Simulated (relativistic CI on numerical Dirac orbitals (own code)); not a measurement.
# Level scheme of Lv84+

Calculated at this level of theory: Dirac-Coulomb-Breit CI, separate exchange-only KLI orbitals for each configuration, model QED, unscaled Slater integrals (own radial code, finite nucleus).

Configuration list (outside the closed core [Ar] 3d10): 4s2 4p2, 4s2 4p 4d, 4s 4p3, 4s2 4d2, 4s2 4p 4f, 4p4, 4s 4p2 4d, 4s2 4f2, 4s 4p2 4f, 4s2 4d 4f, 4p2 4d2, 4s 4p 4d2, 4p2 4f2, 4p3 4d, 4s 4p 4d 4f, 4p3 4f, 4s2 4d 5s, 4s2 4p 5s, 4s 4p 4f2, 4s2 4f 5s, 4s2 4p 5p, 4p2 4d 4f, 4s 4p 4d 5s, 4p3 5s, 4s2 4p 5d, 4s 4p2 5s, 4s 4p 4f 5s, 4s2 4p 5f, 4s2 4p 5g, 4s2 5s2, 4s 4p2 5p, 4p2 4d 5s, 4s2 4p 6s, 4p2 4f 5s, 4s 4p2 5d, 4s2 4p 6p. Levels of other configurations are missing.

The lowest level is 4s2 4p2 3P_0, with 67 % of that term; Hund's rules for 4s2 4p2 give 3P with J = 0, in agreement.

```
No.  Configuration  Term  J  E (10³ cm⁻¹)    %  Next component (%)  Landé g  Lifetime (s)
  1        4s2 4p2    3P  0           0.0   67               33 1S                       
  2        4s2 4p2    3P  1        9491.3  100                        1.486      1.23e-10
  3        4s2 4p2    1D  2        9547.5   66               34 3P    1.150      3.39e-10
  4         4s 4p3   3P°  2       11263.4   49              23 5S°    1.491      1.00e-11
  5         4s 4p3   1P°  1       11471.9   30              28 3D°    1.121      3.35e-14
  6      4s2 4p 4d   3F°  2       11994.9   75              20 1D°    0.747      1.24e-11
  7      4s2 4p 4d   3D°  1       12304.2   48              31 1P°    0.837      1.08e-14
  8      4s2 4p 4d   3P°  2       13787.9   48              35 3D°    1.277      3.16e-13
  9      4s 4p2 4d    3D  1       13790.7   49               33 5F    0.473      4.64e-12
 10      4s2 4p 4d   3F°  3       13809.6   47              31 1F°    1.096      3.72e-13
 11      4s 4p2 4d    3D  2       13857.3   30               17 3F    1.095      4.24e-12
 12      4s 4p2 4d    3D  3       15545.3   39               16 5D    1.321      3.73e-13
 13      4s 4p2 4d    3D  2       15669.1   26               24 3F    1.040      3.43e-13
 14      4s2 4p 4f    3G  3       16394.4   73               19 1F    0.809      4.98e-13
 15      4s2 4p 4f    3F  2       16505.7   45               32 1D    0.876      5.05e-13
 16      4s2 4p 4f    3D  3       16990.2   53               30 3F    1.191      9.82e-13
 17      4s2 4p 4f    3G  4       16998.4   42               32 1G    1.069      1.23e-12
 18      4s 4p2 4f   3F°  2       18198.2   47              30 5G°    0.647      4.17e-13
 19      4s 4p2 4f   3F°  3       18227.1   30              16 3G°    1.042      4.84e-13
 20      4s 4p2 4f   3F°  4       18761.8   40              17 5D°    1.239      1.14e-12
 21      4s 4p2 4f   3F°  3       18826.5   26              23 1F°    1.013      9.96e-13
 22        4s2 4p2    3P  2       19097.1   66               34 1D    1.315      1.34e-11
 23        4s2 4p2    1S  0       19234.2   67               33 3P               2.26e-11
 24         4s 4p3   3D°  2       20661.1   50              47 5S°    1.543      8.50e-14
 25         4s 4p3   3D°  3       20811.0   98     1 4s2 4p 4d 3D°    1.313      1.00e-13
 26         4s 4p3   3P°  0       20881.1   95     5 4s2 4p 4d 3P°               4.43e-14
 27         4s 4p3   3P°  1       21020.7   36              23 3S°    1.301      2.50e-14
 28         4s 4p3   1D°  2       21024.8   71              13 3D°    1.085      1.90e-14
 29         4s 4p3   3S°  1       21053.5   31              29 3P°    1.321      1.57e-14
 30      4s2 4p 4d   3D°  2       21744.3   49              19 1D°    1.047      1.21e-14
 31      4s2 4p 4d   3F°  3       21762.2   51              38 1F°    1.060      1.90e-14
 32      4s2 4p 4d   3P°  0       21775.5   95        5 4s 4p3 3P°               1.53e-14
 33      4s2 4p 4d   3P°  1       21777.3   53              37 3D°    1.074      1.45e-14
 34            4p4    3P  2       22793.1   58               29 1D    1.299      2.42e-14
 35            4p4    1S  0       22922.4   54               28 3P               2.52e-14
 36      4s 4p2 4d    5D  1       23125.9   48               24 5F    1.088      7.67e-13
 37      4s 4p2 4d    5D  0       23132.4   75               15 3P               1.40e-13
 38      4s 4p2 4d    5F  2       23136.1   42               23 3F    1.054      9.87e-14
 39      4s 4p2 4d    5F  3       23180.1   39               35 3F    1.102      4.36e-13
 40      4s2 4p 4d   3F°  4       23213.6   99                        1.235      3.99e-11
 41      4s2 4p 4d   1D°  2       23308.0   44              43 3P°    1.207      4.77e-13
 42      4s 4p2 4d    3G  4       23316.5   34               27 3F    1.128      3.68e-12
 43      4s 4p2 4d    3F  2       23425.7   60               13 3P    0.923      2.60e-14
 44      4s 4p2 4d    1F  3       23463.5   28               25 3G    1.049      1.77e-14
 45      4s2 4p 4d   3D°  3       23472.5   67              30 1F°    1.213      1.87e-13
```

Energies count from the lowest computed level; ° marks odd parity; lifetimes are radiative, by E1, M1, E2, M2 decay to levels of this space only.

The mean weight of the leading LS term, summed over parents, in these 45 levels is 54 %, and that of the leading jj configuration (from the same eigenvectors) 97 %, so jj coupling describes them better and the LS labels are nominal.

At this charge energies of transitions that change n are usually good to better than 1 %, and those within a shell (Δn = 0) to a few per cent.

LS names give the leading component of a level, which can be under half, so a name can repeat, a term be missing and a line seem to break the LS rules.

The calculation behind this took 3.5 s (wall time) on one thread (processor not recorded).
